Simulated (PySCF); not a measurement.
# Stationary points of ThH₄

All numbers come from PBE0 in PySCF with Th Stuttgart RSC 1997 with ECP60, H def2-TZVP; scalar-relativistic core potentials, no spin–orbit coupling; density-fitted integrals.

Relaxations began from a few typed shapes. The search is not exhaustive: other isomers or separated fragments can lie lower, and high-lying points may rest on an excited occupation.

```
   spin  group                                 bonds                                           angles  imaginary modes (cm⁻¹)  ΔE (kJ/mol)  ΔE with ZPE (kJ/mol)
singlet     Td                     Th–H 2.061 Å (×4)                               H–Th–H 109.5° (×6)                    none          0.0                   0.0
singlet    C2v  Th–H 2.035 Å (×2), Th–H 2.138 Å (×2)  H–Th–H 90.3° (×4), H–Th–H 104.6°, H–Th–H 179.1°              599i, 536i        110.0                     –
singlet    D4h                     Th–H 2.131 Å (×4)            H–Th–H 90.0° (×4), H–Th–H 180.0° (×2)  761i, 640i, 455i, 455i        208.0                     –
```

The lowest minimum found is the singlet Td: Th–H 2.061 Å (×4); H–Th–H 109.5° (×6).

Formally Th is in oxidation state +4, with 0 electrons left for the f, d and s shells; the Mulliken f population is 0.33.

For the lowest minimum: stability towards spin polarisation was not tested. Spin–orbit coupling, left out here, can matter for elements this heavy.

Timing: 3 timed runs behind this (inputs of 5 atoms) took 18 to 87 s of wall time each, on 4 threads of Arm Neoverse V1 (where recorded). Some hosts were shared, so the times are rough.
